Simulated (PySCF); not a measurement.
# Computed NMR parameters against published values

Geometry (Å), atoms numbered from 1 in this order:
```xyz
15

C    -2.245    0.811    0.543
S    -1.537   -0.607   -0.336
O    -2.010   -0.593   -1.690
O    -1.737   -1.791    0.449
C     0.204   -0.251   -0.337
C     1.194   -0.963    0.265
C     2.467   -0.389    0.056
C     2.408    0.742   -0.696
S     0.802    1.126   -1.174
H    -2.019    1.707   -0.021
H    -3.316    0.660    0.601
H    -1.811    0.842    1.534
H     1.001   -1.859    0.825
H     3.379   -0.801    0.447
H     3.217    1.374   -1.005
```

PySCF 2.14 calculation with shielding tensors at PBE0/pcSseg-1 (GIAO) and structure optimised with GFN2-xTB; fast rotation and ring inversion assumed for equivalent nuclei, relativity neglected, no solvent model, one computed conformer.

Reference values: estimated from measurements, as parent shift plus tabulated substituent increment (solution, not stated per compound (mostly CDCl3 or CCl4); Pretsch, Buehlmann, Badertscher, Structure Determination of Organic Compounds, 4th ed. (2009)).
```
atoms  quantity  reference  computed  computed, scaled
  H13      δ 1H       7.99      7.74              7.39
  H15      δ 1H       7.99      7.57              7.23
  H14      δ 1H       7.16      7.23              6.91
```

Computed shifts are σ(ref) − σ with the named reference compound (TMS for H and C) calculated as an isolated molecule at the same level. The measured values may be among those fitted. Expected solution values come from regression of measured δ (H and C: mostly CDCl3, vs TMS) on computed σ: 1H (scatter 0.17 ppm rms, 0.18 ppm with the 4 outliers that the fit left out). A few per cent of atoms miss by over 2 rms, more outside the fitted compound classes.

Problem. How far are the unscaled 1H shifts from the references?

Solution. Mean signed difference -0.20 ppm, mean absolute 0.25 ppm over 3 comparisons; the largest is -0.42 ppm at H15 (hydrogen on an aromatic CH next to the ring sulfur).

Timing: the PBE0/pcSseg-1 NMR shielding run behind this (15 atoms in its input) took 41 s of wall time on one thread (processor not recorded).
